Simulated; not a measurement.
```yaml
crystal:
  periodic: [false, false, false]
  atoms:
    - {symbol: O, position_ang: [-0.533416, 0.678613, -1.961962]}
    - {symbol: Si, position_ang: [0.471442, 0.350987, -0.709558]}
    - {symbol: C, position_ang: [0.592281, -1.271325, 0.006656]}
    - {symbol: C, position_ang: [-0.105196, -0.429407, 0.800251]}
    - {symbol: Se, position_ang: [-1.001944, -0.638804, 2.426623]}
    - {symbol: H, position_ang: [-0.353913, 1.477112, -2.460848]}
    - {symbol: H, position_ang: [1.572734, 1.340394, -0.716408]}
    - {symbol: H, position_ang: [0.854462, -2.321164, 0.059073]}
    - {symbol: H, position_ang: [-1.408049, 0.767292, 2.538973]}
basis:
  gaussian: {orbitals: aug-cc-pVDZ, final_grid: {core_spheres: 1, valence_spheres: 1, degree: 3}}
hamiltonian: {xc: {name: PBE}}
```

```sh
$ dft run in.yaml --threads 4 --pin off --events-out ev --progress --plain --max-ram 10444MiB
```

Shortened log:

```
Functional definition: PBE
1649 factors; their error is unknown
mean field evaluation 1: about -77359.5471 eV, gradient 1.2e2 eV
mean field evaluation 2: about -77016.5800 eV, gradient 2.7e2 eV
mean field evaluation 4: about -77390.6672 eV, gradient 3.0e1 eV
mean field evaluation 8: about -77393.5733 eV, gradient 6.5e-1 eV
a density is far from that of the atoms, so the factors are made again for it
2097 factors; integrals over basis functions are off by at most 5.7e-4 eV
mean field -77479.21713126 eV, -2847.3087122741 hartree, gradient 2.4e-5 eV, S^2 0.000000; 0 other end points of the search recorded, 0 dependent functions left out
reference -77479.21714858 eV, -2847.3087129106 hartree; 36, 36 occupied and 132, 132 virtual orbitals, 2097 factors
Total energy: -77479.21714858 eV, -2847.3087129106 hartree
```

Task: Something in this input is off. What?

Result: The integration grid is far too coarse. Self-consistency was reached. The result belongs to that input, not to the molecule as meant.
